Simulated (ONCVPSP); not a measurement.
Mo: ONCV pseudisation with PBE, scalar-relativistic reference atom.

The input file (ONCVPSP 4.0.1):

```
# ATOM AND REFERENCE CONFIGURATION
# atsym  z   nc   nv     iexc    psfile
  Mo 42.00    8    2        4      upf
#
#   n    l    f
    1    0    2.00
    2    0    2.00
    2    1    6.00
    3    0    2.00
    3    1    6.00
    3    2   10.00
    4    0    2.00
    4    1    6.00
    4    2    4.00
    5    0    2.00
#
# PSEUDOPOTENTIAL AND OPTIMIZATION
# lmax
    2
#
#   l,   rc,      ep,       ncon, nbas, qcut
    0    2.25    0.00    4    7    3.00
    1    2.15    0.25    4    7    3.40
    2    2.20    0.00    3    8    7.40
#
# LOCAL POTENTIAL
# lloc, lpopt,  rc(5),   dvloc0
    4    3    1.45    0.00
#
# VANDERBILT-KLEINMAN-BYLANDER PROJECTORs
# l, nproj, debl
    0    2    1.90
    1    3    2.40
    2    2    2.40
#
# MODEL CORE CHARGE
# icmod, fcfact, rcfact
    0    0.00    0.00
#
# LOG DERIVATIVE ANALYSIS
# epsh1, epsh2, depsh
   -2.00    5.00    0.02
#
# OUTPUT GRID
# rlmax, drl
    6.00    0.01
#
# TEST CONFIGURATIONS
# ncnf
    4
# nvcnf
#   n    l    f
    2
    4    2    5.00
    5    0    1.00
#
    2
    4    2    5.00
    5    0    0.00
#
    2
    4    2    4.00
    5    0    0.00
#
    3
    4    2    5.00
    5    0    0.00
    5    1    1.00
#
```

Command:

```bash
oncvpsp.x < Mo.dat > Mo.out
```

Resulting log (shortened: citation, most of the input echo, consistency checks and plot data are left out):

```
ONCVPSP  (Optimized Norm-Conservinng Vanderbilt PSeudopotential)
scalar-relativistic version 4.0.1

#   n    l    f        energy (Ha)
    1    0    2.00    -7.2857364E+02
    2    0    2.00    -1.0299535E+02
    2    1    6.00    -9.2085320E+01
    3    0    2.00    -1.7621120E+01
    3    1    6.00    -1.4045852E+01
    3    2   10.00    -8.2303017E+00
    4    0    2.00    -2.4658887E+00
    4    1    6.00    -1.5101201E+00
    4    2    4.00    -2.0772146E-01
    5    0    2.00    -1.7928551E-01

Reference configufation results
  iterations    24
  all-electron total energy (Ha)   -4.04861205D+03

Begin loop to  construct optimized pseudo wave functions
and semi-local pseudopoentials for all angular momenta

   Wellstate for l =  0  n =  7
     eigenvalue =   1.7207
     asymptotic potential =   2.2207
     half-point radius =  4.8168

Calculating optimized projector #   1

 for l=   0

    Fraction of norm inside rc  0.153580
    Optimizing pswf for qcut=   3.00 a_B^-1,  ecut=   4.49 Ha

optimize: ERROR ps0norm > uunorm, code will stop
```

The run stopped because the continuity conditions at rc already need more norm inside rc than the all-electron wave has, so norm conservation cannot be met.

The run took about 0.26 s on one core of a shared server CPU.
